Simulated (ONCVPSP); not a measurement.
## Fr: one change to an ONCV potential, before and after

francium, optimised norm-conserving Vanderbilt (ONCV), made with ONCVPSP 4.0.1 (PBE, scalar-relativistic). Core [Xe] 4f14 5d10, reference 6s2 6p6 6d1. Waves: 6s: rc 2.95 bohr, ncon 4, nbas 8, qcut 4.4 1/bohr, 2 projectors, debl 3.9 Ha; 6p: rc 3.55 bohr, ncon 4, nbas 7, qcut 3 1/bohr, 3 projectors, debl 2 Ha; 6d: rc 4.00 bohr, ncon 3, nbas 6, qcut 2.4 1/bohr, 1 projector. Local part: polynomial inside 1.95 bohr (lpopt 5, dvloc0 2 Ha). Core correction: Teter function, fcfact 4, rcfact 1.6.

All-electron outer shells of the reference configuration (PBE, scalar-relativistic, ld1.x):

```json
{"shell": "6s", "level (eV)": "-29.06", "outermost node (bohr)": "0.88", "outermost maximum (bohr)": "1.58"}
{"shell": "6p", "level (eV)": "-12.81", "outermost node (bohr)": "1.01", "outermost maximum (bohr)": "1.93"}
{"shell": "6d", "level (eV)": "-0.61", "outermost node (bohr)": "1.29", "outermost maximum (bohr)": "4.14"}
```

Change: all radii but the core radius scaled by about 1.13 (s 3.34, p 4.02, d 4.52 bohr); local potential polynomial inside 2.20 bohr (lpopt 5, dvloc0 2 Ha). In the s channel the program set the typed energies aside and used -1.068, 0.050 Ha.

Cutoffs: the cutoffs (Ha) at which the residual kinetic energy of the hardest occupied pseudo-wave falls to 1 and 0.1 mHa per electron; they do not see the model core or the augmentation charge, which bear on the density cutoff. Errors are all-electron minus pseudo energies relative to the spin-unpolarised reference configuration.

**Question.** How do hardness, ghosts and transferability respond?

**Answer.** The potential gets softer (5.9 Ha and 7.2 Ha → 4.6 Ha and 6.2 Ha); of the 3 tests that both files solve, the error grows in 0 and shrinks in 3 by more than 15 % and 0.3 meV (median size 20.8 → 1.0 meV); neither file shows a bound ghost. A larger radius leaves more room for a smooth pseudo-wave, so fewer plane waves are needed. That the errors move this way runs against the usual rule that smaller radii transfer better.

```csv
quantity,base,changed
"cutoff, loose",5.9 Ha,4.6 Ha
"cutoff, tight",7.2 Ha,6.2 Ha
loose cutoff by channel,"s 5.9 Ha, p 3.2 Ha, d 2.1 Ha","s 4.6 Ha, p 3.1 Ha, d 1.9 Ha"
bound ghosts,none,none
GHOST(+) flags under 300 eV,"s at 104.7 eV, p at 149.8 eV",s at 102.3 eV
tests with a reliable result,3 of 4,3 of 4
"error for 6s2 6p6 6d0 7s1, meV [ΔE -1.93 eV]",+31,-4.2
"error for 6s2 6p6 6d0, meV [ΔE 2.11 eV]",-1.6,-0.4
"error for 6s2 6p6 6d0 7s0.5, meV [ΔE -0.39 eV]",+21,-1.0
"rms error of d²Exc/dni dnj with the model core, mHa",2.27,2.24
```

Of two timed runs behind this, the shorter took 5 s of wall time and the longer 5.3 s, on one thread (processor not recorded).
